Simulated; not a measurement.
Reactions of Cl₂FH₃Si₂ (`F[SiH2][SiH](Cl)Cl`).

Computed with an electronic-structure code on PBE0-D4/def2-TZVP structures; ΔE is electronic, products minus reactants. CBS: MP2 limit from def2 TZ/QZ plus the TZ coupled-cluster correction, frozen cores. This one scheme is used for every species. Functionals use def2-TZVPP. def2 core potentials past Kr. For I outer-core shells are correlated without core-valence functions, which leaves a few kJ/mol of doubt a bond. Each species was taken in one conformer, which may not be the lowest.

```csv
reaction,CCSD(T)/CBS(def2) (kcal/mol)
`F[SiH2][SiH](Cl)Cl` + HI → `Cl[SiH](Cl)I` + `F[SiH3]`,-22.6
`F[SiH2][SiH](Cl)Cl` + `O[SiH2]O` → `O[SiH2]O[SiH](Cl)Cl` + `F[SiH3]`,?
`F[SiH2][SiH](Cl)Cl` + `COC=N` → `COC(=N)[SiH2]F` + `Cl[SiH2]Cl`,-1.5
`F[SiH2][SiH](Cl)Cl` + H₂ → `Cl[SiH2]Cl` + `F[SiH3]`,?
`F[SiH2][SiH](Cl)Cl` + `N[SiH](O)O` → `O[SiH](O)N[SiH](Cl)Cl` + `F[SiH3]`,-21.5
`F[SiH2][SiH](Cl)Cl` + `OCF` → `FCO[SiH2]F` + `Cl[SiH2]Cl`,-27.8
`F[SiH2][SiH](Cl)Cl` + `BCS` → `BCS[SiH2]F` + `Cl[SiH2]Cl`,-19.6
`F[SiH2][SiH](Cl)Cl` + H₂O → `O[SiH2]F` + `Cl[SiH2]Cl`,?
`F[SiH2][SiH](Cl)Cl` + `S[SiH2]Cl` → `Cl[SiH2]S[SiH](Cl)Cl` + `F[SiH3]`,-18.5
`F[SiH2][SiH](Cl)Cl` + `CBO` → `CBO[SiH2]F` + `Cl[SiH2]Cl`,-28.2
```

Task: Fill in the missing values. (Estimate.)

Result: the program gave: `F[SiH2][SiH](Cl)Cl` + `O[SiH2]O` → `O[SiH2]O[SiH](Cl)Cl` + `F[SiH3]`: -33.7 kcal/mol; `F[SiH2][SiH](Cl)Cl` + H₂ → `Cl[SiH2]Cl` + `F[SiH3]`: -7.3 kcal/mol; `F[SiH2][SiH](Cl)Cl` + H₂O → `O[SiH2]F` + `Cl[SiH2]Cl`: -29.3 kcal/mol.

Largest T1 diagnostic: 0.014, for `COC(=N)[SiH2]F`.

Wall times of runs on species here (2 to 12 atoms): PBE0-D4/def2-TZVPP single point (22 runs), 0.05 to 8.5 s each on 2 to 4 threads, plus one NVIDIA H100 GPU for 3 of the runs; PBE0-D4/def2-TZVP vibrational analysis (17 runs), 0.15 s to 2 min each on 2 to 4 threads. They ran on various AMD EPYC, Arm Neoverse and Intel Xeon processors (where recorded). Some hosts and some GPUs were shared, so the times are rough. The program was a development build.
